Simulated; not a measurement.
Reactions of BFH₆OSi₂, SMILES `B[SiH2]O[SiH2]F`.

Calculated with an electronic-structure code (gas phase, PBE0-D4/def2-TZVP geometries, no zero-point term in ΔE). CCSD(T)/CBS adds triple-zeta CCSD(T) − MP2 to the extrapolated MP2 energy (def2 sets, frozen cores). This one scheme is used for every species. DFT in def2-TZVPP. For As outer-core shells are correlated without core-valence functions, which leaves a few kJ/mol of doubt a bond. Scalar relativity is left out up to krypton. One conformer a species, not always the lowest.

```
                                                                       reaction  r2SCAN-D4 (eV)  PBE0-D4 (eV)  PBE-D4 (eV)
              `B[SiH2]O[SiH2]F` + `FBB[SiH3]` → `F[SiH2]B[SiH3]` + `B[SiH2]OBF`           -0.25         -0.28        -0.32
       `B[SiH2]O[SiH2]F` + `[SiH3]C[AsH2]` → `B[AsH]C[SiH3]` + `F[SiH2]O[SiH3]`           -0.51         -0.49        -0.48
        `B[SiH2]O[SiH2]F` + `N=C(F)[SiH3]` → `F[SiH2]O[SiH2][SiH3]` + `BC(=N)F`           -0.38         -0.41        -0.42
                      `B[SiH2]O[SiH2]F` + `COCCO` → `BOCCO` + `C[SiH2]O[SiH2]F`           -2.63         -2.57        -2.55
                  `B[SiH2]O[SiH2]F` + `O[SiH3]` → `B[SiH2][SiH2]O` + `O[SiH2]F`            0.90          0.81         0.68
    `B[SiH2]O[SiH2]F` + `O[SiH2]S[SiH3]` → `BO[SiH2]S[SiH3]` + `F[SiH2]O[SiH3]`           -1.63         -1.58        -1.55
`B[SiH2]O[SiH2]F` + `C[CH]1[NH][AlH]1` → `B[SiH2][CH]1[NH][AlH]1` + `CO[SiH2]F`            1.59          1.55         1.46
              `B[SiH2]O[SiH2]F` + `CC(=O)OBF` → `B[SiH2]OBF` + `CC(=O)O[SiH2]F`           -0.07         -0.07        -0.09
      `B[SiH2]O[SiH2]F` + `N[SiH2][SiH3]` → `BN[SiH2][SiH3]` + `F[SiH2]O[SiH3]`           -1.71         -1.67        -1.66
               `B[SiH2]O[SiH2]F` + `F[SiH2]F` → `B[SiH](F)F` + `F[SiH2]O[SiH3]`            0.09          0.08         0.10
```

Question: Give the CCSD(T)/CBS values in the same order. (Best estimate.)

Answer: the program gave: -0.21, -0.54, -0.34, -2.65, 1.02, -1.66, 1.65, -0.05, -1.72, 0.07 eV.

Largest T1 diagnostic: 0.015, for `B[SiH2][CH]1[NH][AlH]1`.

Wall times of runs on species here (5 to 13 atoms): PBE-D4/def2-TZVPP single point (27 runs), 0.55 to 6 s each on 2 to 4 threads; r2SCAN-D4/def2-TZVPP single point (27 runs), 1.1 to 12 s each on 2 to 4 threads; PBE0-D4/def2-TZVP relaxation (27 runs), 2.6 s to 4 min each on 2 to 4 threads, plus one NVIDIA H100 GPU for one of the runs; PBE0-D4/def2-TZVP vibrational analysis (18 runs), 4.1 s to 4.9 min each on 2 to 4 threads. They ran on various AMD EPYC, Arm Neoverse and Intel Xeon processors (where recorded). Some hosts and some GPUs were shared, and the program was a development build.
